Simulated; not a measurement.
## Worked example: CH5GaO + CH8O3Si2 → CH5GaO2 + CH8O2Si2

Species: CH5GaO `C[O][GaH2]`, singlet; CH8O3Si2 `C[SiH](O)[SiH](O)O`, singlet; CH5GaO2 `C[O][GaH][OH]`, singlet; CH8O2Si2 `C[SiH](O)[SiH2]O`, singlet. The partners trade H for OH: Ga–H and Si–OH bonds give way to Ga–OH and Si–H.

Shapes, held fixed at every level: PBE0-D4/def2-TZVP. Flexible molecules stand in one conformer, not always the lowest. Programs: an electronic-structure code. Electronic energies: no zero-point or thermal term.

At CCSD(T)/def2-TZVPP; 1 Eh = 2625.50 kJ/mol:

```
 species   energy (Eh)
  CH5GaO  -2039.631387
CH8O3Si2   -846.516645
 CH5GaO2  -2114.813751
CH8O2Si2   -771.319004
```

Q: Work out ΔE of the reaction at this level.

A: 
1. Products less reactants: (-2114.813751) + (-771.319004) − [(-2039.631387) + (-846.516645)] = 0.015277 Eh = +40.1 kJ/mol.

Other levels give +38.9 (MP2/def2-TZVPP) to +48.3 kJ/mol (wB97M-V/def2-TZVPP). No measured value is set beside it here. Relativity is left out for Ga. Outer-core shells of Ga are correlated, in sets that cover them unevenly.

Timing: 22 timed runs behind this (inputs of 8 to 14 atoms) needed 2.4 s to 4.4 min of wall time each (median 7 s), on 2 to 4 threads of AMD EPYC 7R13 or Arm Neoverse V2 (where recorded), plus one NVIDIA H100 GPU for 7 of the runs. Some hosts and some GPUs were shared, so the times are rough. The program was a development build.
